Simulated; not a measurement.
C4H6BNS: where a starting geometry ends

The starting geometry of this gas-phase singlet was optimised with GFN2-xTB; its bonds are those of `Bc1ncsc1C`.

```yaml
atoms:
  - { symbol: C, position_ang: [0.3494, 1.2397, -0.5711] }
  - { symbol: C, position_ang: [2.0211, -0.0027, -1.3065] }
  - { symbol: C, position_ang: [0.5322, 0.4378, 0.5435] }
  - { symbol: C, position_ang: [-0.2140, 0.4593, 1.8279] }
  - { symbol: B, position_ang: [-0.6908, 2.3546, -0.7312] }
  - { symbol: N, position_ang: [1.2233, 0.9427, -1.5871] }
  - { symbol: S, position_ang: [1.8154, -0.6891, 0.2918] }
  - { symbol: H, position_ang: [-1.4306, 2.5917, 0.1414] }
  - { symbol: H, position_ang: [-0.7279, 2.9521, -1.7316] }
  - { symbol: H, position_ang: [2.7779, -0.3850, -1.9622] }
  - { symbol: H, position_ang: [-0.1312, 1.4389, 2.2968] }
  - { symbol: H, position_ang: [-1.2709, 0.2616, 1.6540] }
  - { symbol: H, position_ang: [0.1758, -0.2914, 2.5107] }
```

Problem. Where would you expect an optimisation with B3LYP/def2-SVP to take it?

Solution. It keeps its bonds, and is `Bc1ncsc1C`.

The energy falls by 0.13 eV over 29 steps:

```tsv
step	E − E(last) (eV)
1	0.126
4	0.028
7	0.028
10	0.027
13	0.027
17	0.018
20	0.007
23	0.002
26	0.000
29	0.000
```

Final geometry (Å):

```yaml
atoms:
  - { symbol: C, position_ang: [0.3920, 1.2788, -0.5613] }
  - { symbol: C, position_ang: [1.9674, -0.0784, -1.3663] }
  - { symbol: C, position_ang: [0.4839, 0.4008, 0.5235] }
  - { symbol: C, position_ang: [-0.2704, 0.4088, 1.8165] }
  - { symbol: B, position_ang: [-0.5451, 2.4908, -0.6558] }
  - { symbol: N, position_ang: [1.2564, 0.9642, -1.6123] }
  - { symbol: S, position_ang: [1.6696, -0.8216, 0.2021] }
  - { symbol: H, position_ang: [-1.2935, 2.7691, 0.2486] }
  - { symbol: H, position_ang: [-0.5363, 3.1763, -1.6450] }
  - { symbol: H, position_ang: [2.7102, -0.5073, -2.0444] }
  - { symbol: H, position_ang: [-0.9683, 1.2549, 1.8433] }
  - { symbol: H, position_ang: [-0.8480, -0.5209, 1.9493] }
  - { symbol: H, position_ang: [0.4118, 0.4946, 2.6783] }
```

The end wasn't checked by frequencies. Run with an electronic-structure code, 110 s on 2 threads of Intel(R) Xeon(R) Platinum 8488C (Sapphire Rapids), on a shared host.
